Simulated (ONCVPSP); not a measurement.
LDA (Perdew-Wang 92) ONCV dataset for Ca, scalar-relativistic all-electron reference.

```
Element                 : calcium
Generator               : ONCVPSP 4.0.1
Type                    : optimised norm-conserving Vanderbilt (ONCV)
Functional              : LDA (Perdew-Wang 92)
Relativity              : scalar-relativistic
Frozen core             : [Ne]
Valence charge          : 10
Reference configuration : 3s2 3p6 4s2
Partial waves           : 3s+4s: rc 1.85 bohr, ncon 4, nbas 8, qcut 5.5 1/bohr, 2 projectors; 3p: rc 1.15 bohr, ncon 5, nbas 9, qcut 7 1/bohr, 2 projectors, debl 1.8 Ha; d scattering state at 0.03 Ha: rc 1.75 bohr, ncon 4, nbas 7, qcut 5.1 1/bohr, 2 projectors, debl 4 Ha; f scattering state at 0.3 Ha: rc 1.75 bohr, ncon 3, nbas 7, qcut 6.9 1/bohr, 2 projectors, debl 0.9 Ha
Local potential         : polynomial inside 0.85 bohr (lpopt 5, dvloc0 0 Ha)
Core correction         : Teter function, fcfact 4.25, rcfact 1.8
```

In the d channel the program set the typed energies aside and used -0.078, 3.922 Ha.

All-electron outer shells of the reference configuration (LDA (PZ), scalar-relativistic, ld1.x):

```
shell  level (eV)  outermost node (bohr)  outermost maximum (bohr)
   3s      -46.82                   0.45                      0.99
   3p      -27.98                   0.42                      1.04
   4s       -3.87                   1.43                      3.33
```

Results:

```
Cutoffs needed             : 25 Ha and 137 Ha (the cutoffs (Ha) at which the residual kinetic energy of the hardest occupied pseudo-wave falls to 1 and 0.1 mHa per electron) The cutoffs count occupied waves only; projector 2 of the d channel, the hardest unoccupied one, needs 72 Ha at the loose tolerance.
Ghost test                 : no bound ghost flagged; GHOST(+) flagged for s at 119.7 eV
Largest excitation error   : -3.0 meV (all-electron minus pseudo) for 3s2 3p6 4s0, out of 4 test configurations
rms error of d²Exc/dni dnj : 3.13 mHa without and 3.29 mHa with the model core
```

Generation and tests took about 3.8 s on one core of a shared server CPU.
